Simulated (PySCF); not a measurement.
## Magnetic susceptibility: `C[C@H]([AlH3-])CCl`, [C₃H₉AlCl]-, charge -1

Geometry:
| atom | x (Å) | y (Å) | z (Å) |
| --- | --- | --- | --- |
| C1 | -0.368 | 1.476 | 0.223 |
| C2 | -0.287 | -0.040 | 0.379 |
| Al3 | 1.708 | -0.702 | 0.294 |
| C4 | -1.020 | -0.752 | -0.677 |
| Cl5 | -2.875 | -0.420 | -0.720 |
| H6 | -1.397 | 1.845 | 0.305 |
| H7 | 0.027 | 1.774 | -0.749 |
| H8 | 0.235 | 1.958 | 0.993 |
| H9 | -0.719 | -0.310 | 1.358 |
| H10 | 1.662 | -2.290 | 0.521 |
| H11 | 2.480 | 0.072 | 1.461 |
| H12 | 2.257 | -0.319 | -1.165 |
| H13 | -0.720 | -0.458 | -1.680 |
| H14 | -0.984 | -1.834 | -0.566 |

Total charge -1.

Theory: GIAO PBE/aug-pcSseg-1 magnetisability, rotational g tensor and spin-rotation constants, non-relativistic, gas phase (PySCF). Geometry: GFN2-xTB.

For an ion the centre-of-mass motion in the field is neglected.

Task: How diamagnetic is it, and how anisotropic?

Result: Isotropic -1284 × 10⁻³⁰ J/T², or -77.3 × 10⁻⁶ cm³/mol; principal values -1390, -1237, -1224 × 10⁻³⁰ J/T², anisotropy 160 × 10⁻³⁰ J/T² (root of half the summed squared differences of the principal values). The susceptibility is in cgs units.

Task: Split it along the inertial axes a, b, c into diamagnetic and paramagnetic parts about the centre of mass, with the quadrupole moment.

Result: 
```csv
axis,χ (10⁻⁶ cm³/mol),diamagnetic (10⁻⁶ cm³/mol),paramagnetic (10⁻⁶ cm³/mol),summed x² of all electrons (Å²),quadrupole Θ (D Å)
a,-82.4,-339.4,256.9,213.7,-32.40
b,-75.5,-1001.6,926.1,57.6,+14.31
c,-73.9,-1150.8,1076.8,22.4,+18.08
```
Anisotropies 2χaa − χbb − χcc = -15.4 and 2χbb − χaa − χcc = +5.3 × 10⁻⁶ cm³/mol. Θ is traceless in Buckingham's convention.

Task: And the rotational g tensor?

Result: 
```
axis  rotational constant (GHz)        g  nuclear part  electronic part
   a                     6.1842  -0.0624        0.6841          -0.7465
   b                     1.3118  -0.0344        0.5363          -0.5707
   c                     1.1404  -0.0320        0.5449          -0.5769
```
Asymmetric top; isotopes 27Al, 12C, 35Cl, 1H; no vibrational averaging.

Time and hardware: the PySCF run behind this (14 atoms in its input) took 68 s (wall time) on one thread of Arm Neoverse N1, with a peak memory of 0.75 GiB. The host was shared, so the time is rough.
